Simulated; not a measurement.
A nucleus of charge 90.6 with 90 electrons, 90 electrons, occupied as [Rn] 6d2 7s2. Calculated with a radial shooting solver on a logarithmic mesh with Libxc functionals: scalar-relativistic Kohn-Sham, r2SCAN, spin-polarised, spherical densities, finite nucleus; open shells are filled with parallel spins first (spin-orbit coupling, left out, can overturn this in heavy ions); meta-GGA in the generalised Kohn-Sham scheme; Fermi nuclear charge, rms radius 5.7848 fm.

Normalised radial functions P(r) = r R(r), r in bohr:

r,6p down,7s up
0.001225,0.0029,0.0286
0.001687,0.0048,0.0345
0.002324,0.0080,0.0406
0.003175,0.0130,0.0462
0.004372,0.0213,0.0502
0.00602,0.0343,0.0505
0.008291,0.0539,0.0442
0.01133,0.0807,0.0286
0.0156,0.1149,0.0014
0.02148,0.1492,-0.0345
0.02935,0.1661,-0.0667
0.04041,0.1384,-0.0750
0.05565,0.0392,-0.0358
0.07664,-0.1163,0.0459
0.1047,-0.2257,0.1063
0.1442,-0.1465,0.0600
0.1986,0.1361,-0.0855
0.2713,0.3239,-0.1459
0.3736,0.0948,0.0174
0.5145,-0.3700,0.2091
0.7085,-0.4222,0.0950
0.9679,0.1372,-0.2258
1.333,0.7641,-0.3071
1.836,0.8522,0.0450
2.508,0.5139,0.4766
3.454,0.1785,0.6162
4.756,0.0383,0.4226
6.55,0.0041,0.1614
8.948,0.0002,0.0332
12.32,0.0000,0.0030

6p down: eigenvalue -29.761 eV, 4 radial nodes at r = 0.0607, 0.173, 0.399, 0.911 bohr, <r> = 1.81 bohr, 90 % of the charge inside 2.59 bohr. 7s up: eigenvalue -8.529 eV, 6 radial nodes at r = 0.0158, 0.0648, 0.166, 0.365, 0.780, 1.78 bohr, <r> = 3.66 bohr, 90 % of the charge inside 5.24 bohr.

Run time: the calculation behind this took 0.32 s (wall time) on one thread (processor not recorded).
